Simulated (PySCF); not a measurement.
Spectrum to structure. Computed with TDDFT wB97X-D/def2-SVPD, vertical, gas phase, core orbitals frozen in the response in PySCF 2.14.0, density-fitted response routines. Geometries: GFN2-xTB, one conformer each.

| state | E (eV) | f |
| --- | --- | --- |
| S1 | 6.31 | 0.0025 |
| S2 | 6.54 | 0.0055 |
| S3 | 7.26 | 0.0019 |
| S4 | 7.32 | 0.047 |
| S5 | 7.76 | 0.031 |
| S6 | 7.85 | 0.012 |
| S7 | 7.96 | 0.0054 |
| S8 | 8.06 | 0.0029 |

Orbital energies (eV): HOMO-3 -11.62, HOMO-2 -11.40, HOMO-1 -10.81, HOMO -8.86, LUMO 1.77, LUMO+1 2.16, LUMO+2 2.39.

Problem. Which structure fits?
A. `CN([SiH3])[SiH2]O`
B. `COCC(=O)O`
C. `C[Si@H](N)O[SiH3]`

Solution. A. Its S1 lies at 6.31 eV; the nearest of the others has S1 at 5.83 eV. S1 is HOMO→LUMO (64%), HOMO→LUMO+1 (24%). Löwdin shares by element: HOMO nitrogen 53%, silicon 16%, carbon 9% (atoms not listed hold the other 21%); LUMO silicon 47%, oxygen 17%, hydrogen 10% or more (atoms not listed hold the other 25%). At the same level the other candidates give, for their lowest levels:
- `C[Si@H](N)O[SiH3]`: 6.84 eV (f 0.032); 7.51 eV (f 0.012); 7.75 eV (f 0.009); 7.82 eV (f 0.001); 8.18 eV (f 0.058); T1 6.61 eV; HOMO -9.36, LUMO 1.89 eV
- `COCC(=O)O`: 5.83 eV (f 0.001); 7.20 eV (f 0.006); 7.51 eV (f 0.031); 7.91 eV (f 0.037); 8.59 eV (f 0.012); T1 5.36 eV; HOMO -9.60, LUMO 1.76 eV

The values belong to the conformer `[CH3:1][N:2]([SiH3:3])[SiH2:4][OH:5]`: C1–N2–Si4–O5 -173°, H–O5–Si4–N2 47°.
Triplets come from the Tamm–Dancoff approximation.

Cost: 3 timed runs behind this (TDDFT wB97X-D/def2-SVPD; inputs of 12 to 14 atoms) needed 25 to 28 s of wall time each, on one thread of Arm Neoverse V1 (where recorded). Some hosts were shared with other jobs, which can slow a run.
